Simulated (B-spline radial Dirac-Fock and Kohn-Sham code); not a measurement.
## Electron momentum distribution of Mt⁶⁶⁺: Compton profiles

System: Mt⁶⁶⁺ in the configuration [Kr] 4d7 (predicted ground configuration).

These are calculated numbers from a B-spline atomic structure program; the model is the impulse approximation on configuration-average Dirac-Fock orbitals. pz is in atomic units of momentum; subshell profiles are per electron, for a selection of subshells; open shells are spread over both j values by their weights.

```
 pz   J total   J 2p1/2   J 3s1/2   J 3d5/2   J 4d5/2
  0     1.324   0.00940    0.0441    0.0201    0.0404
0.9     1.319   0.00940    0.0437    0.0201    0.0404
1.3     1.313   0.00940    0.0434    0.0201    0.0404
1.9     1.301   0.00940    0.0426    0.0201    0.0404
2.7     1.276   0.00940    0.0411    0.0201    0.0403
3.9     1.222   0.00940    0.0381    0.0200    0.0401
5.6     1.112   0.00939    0.0327    0.0200    0.0386
8.2    0.8956   0.00937    0.0235    0.0199    0.0315
 12    0.6119   0.00930    0.0120    0.0188    0.0150
 17    0.4002   0.00906   0.00480    0.0156   0.00377
 24    0.2411   0.00838   0.00339   0.00931   0.00257
 35    0.1134   0.00665   0.00248   0.00294   0.00134
 51   0.04494   0.00399  0.000561  0.000466  0.000239
 74   0.01663   0.00167  0.000105  4.24e-05  2.16e-05
110  0.005939  0.000458  8.94e-05  2.14e-06  1.06e-06
```

J(0) = 1.324. The 4p3/2 subshell gives the largest part, 16 %.

Mean momentum ⟨p⟩ by subshell (a.u.): 1s1/2 163, 2s1/2 57.5, 2p1/2 73.4, 2p3/2 50.7, 3s1/2 27.5, 3p1/2 32.6, 3p3/2 26.0, 3d3/2 31.0, 3d5/2 29.4, 4s1/2 16.2, 4p1/2 18.2, 4p3/2 15.7, 4d3/2 17.8, 4d5/2 17.2.
